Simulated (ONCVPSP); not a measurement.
**Pa ONCV: all-electron and pseudo phase curves**

- Element: Pa
- Generator: ONCVPSP 4.0.1
- Type: optimised norm-conserving Vanderbilt (ONCV)
- Functional: PBEsol
- Relativity: scalar-relativistic
- Frozen core: [Xe] 4f14 5d10
- Valence charge: 13
- Reference configuration: 5f2 6s2 6p6 6d1 7s1.75 (charge +0.25)
- Partial waves: 6s+7s: rc 2.80 bohr, ncon 3, nbas 7, qcut 3.3 1/bohr, 3 projectors, debl 2.4 Ha; 6p: rc 2.70 bohr, ncon 4, nbas 8, qcut 4.9 1/bohr, 2 projectors, debl 2.3 Ha; 6d: rc 3.85 bohr, ncon 4, nbas 9, qcut 3.4 1/bohr, 2 projectors, debl 1.9 Ha; 5f: rc 1.55 bohr, ncon 5, nbas 9, qcut 11 1/bohr, 2 projectors, debl 3 Ha
- Local potential: polynomial inside 1.40 bohr (lpopt 5, dvloc0 0 Ha)
- Core correction: none

The phase is arctan(r·R′/R) of the radial function R(r), unwrapped; energies in Ha, scanned from -3 to 5 Ha. A pole is an energy at which the radial function vanishes at the test radius. The pseudo phase is shifted by a multiple of π to meet the all-electron one at the reference energy, and phase errors are pseudo minus all-electron; the curves can meet again beyond the range given. Levels narrower than the energy grid can be missing from the lists of poles.

Question: For each channel, where are the poles, and over which energies does the pseudopotential scatter like the atom?

Answer:

```tsv
channel	radius (bohr)	reference energy (Ha)	poles, all-electron	poles, pseudo	unbroken range about the reference energy with phases within 0.05 rad	phase error 1 Ha above the reference energy (rad)
s	2.84	-0.20	-1.67, 1.67	-1.67, 0.15, 1.68	below 0.1	-3.141
p	2.74	-0.88	-0.62, 3.05	-0.62, 1.75, 3.10	below 1.7	-0.002
d	3.92	-0.13	0.04, 1.62, 4.12	0.04, 1.62, 4.48	below 2.5	+0.007
f	1.57	-0.14	1.25	1.25	the whole range	+0.000
```

Note: no bound ghost flagged; GHOST(+) flagged for s at 3.9 eV, p at 47.8 eV, d at 153.6 eV.

Phases in the d channel:

```json
{"E (Ha)": "-2.98", "all-electron": "1.451", "pseudo": "1.451"}
{"E (Ha)": "-2.76", "all-electron": "1.446", "pseudo": "1.446"}
{"E (Ha)": "-2.54", "all-electron": "1.440", "pseudo": "1.440"}
{"E (Ha)": "-2.32", "all-electron": "1.432", "pseudo": "1.432"}
{"E (Ha)": "-2.10", "all-electron": "1.423", "pseudo": "1.423"}
{"E (Ha)": "-1.88", "all-electron": "1.413", "pseudo": "1.413"}
{"E (Ha)": "-1.66", "all-electron": "1.400", "pseudo": "1.400"}
{"E (Ha)": "-1.44", "all-electron": "1.383", "pseudo": "1.383"}
{"E (Ha)": "-1.22", "all-electron": "1.361", "pseudo": "1.361"}
{"E (Ha)": "-1.00", "all-electron": "1.328", "pseudo": "1.329"}
{"E (Ha)": "-0.78", "all-electron": "1.275", "pseudo": "1.275"}
{"E (Ha)": "-0.56", "all-electron": "1.164", "pseudo": "1.165"}
{"E (Ha)": "-0.34", "all-electron": "0.726", "pseudo": "0.727"}
{"E (Ha)": "-0.12", "all-electron": "-1.219", "pseudo": "-1.219"}
{"E (Ha)": "0.10", "all-electron": "-1.639", "pseudo": "-1.638"}
{"E (Ha)": "0.32", "all-electron": "-1.876", "pseudo": "-1.872"}
{"E (Ha)": "0.54", "all-electron": "-2.564", "pseudo": "-2.532"}
{"E (Ha)": "0.76", "all-electron": "-4.131", "pseudo": "-4.115"}
{"E (Ha)": "0.98", "all-electron": "-4.484", "pseudo": "-4.480"}
{"E (Ha)": "1.20", "all-electron": "-4.603", "pseudo": "-4.601"}
{"E (Ha)": "1.42", "all-electron": "-4.668", "pseudo": "-4.668"}
{"E (Ha)": "1.64", "all-electron": "-4.717", "pseudo": "-4.717"}
{"E (Ha)": "1.86", "all-electron": "-4.763", "pseudo": "-4.763"}
{"E (Ha)": "2.08", "all-electron": "-4.819", "pseudo": "-4.818"}
{"E (Ha)": "2.30", "all-electron": "-4.914", "pseudo": "-4.907"}
{"E (Ha)": "2.52", "all-electron": "-5.202", "pseudo": "-5.141"}
{"E (Ha)": "2.74", "all-electron": "-6.920", "pseudo": "-6.504"}
{"E (Ha)": "2.96", "all-electron": "-7.571", "pseudo": "-7.483"}
{"E (Ha)": "3.18", "all-electron": "-7.705", "pseudo": "-7.662"}
{"E (Ha)": "3.40", "all-electron": "-7.764", "pseudo": "-7.733"}
{"E (Ha)": "3.62", "all-electron": "-7.800", "pseudo": "-7.773"}
{"E (Ha)": "3.84", "all-electron": "-7.826", "pseudo": "-7.800"}
{"E (Ha)": "4.06", "all-electron": "-7.848", "pseudo": "-7.821"}
{"E (Ha)": "4.28", "all-electron": "-7.869", "pseudo": "-7.839"}
{"E (Ha)": "4.50", "all-electron": "-7.891", "pseudo": "-7.856"}
{"E (Ha)": "4.72", "all-electron": "-7.917", "pseudo": "-7.873"}
{"E (Ha)": "4.94", "all-electron": "-7.953", "pseudo": "-7.895"}
```

Cost: the ONCVPSP run behind this took 8 s of wall time on one thread (processor not recorded). The command was `oncvpsp.x < Pa.dat > Pa.out`.
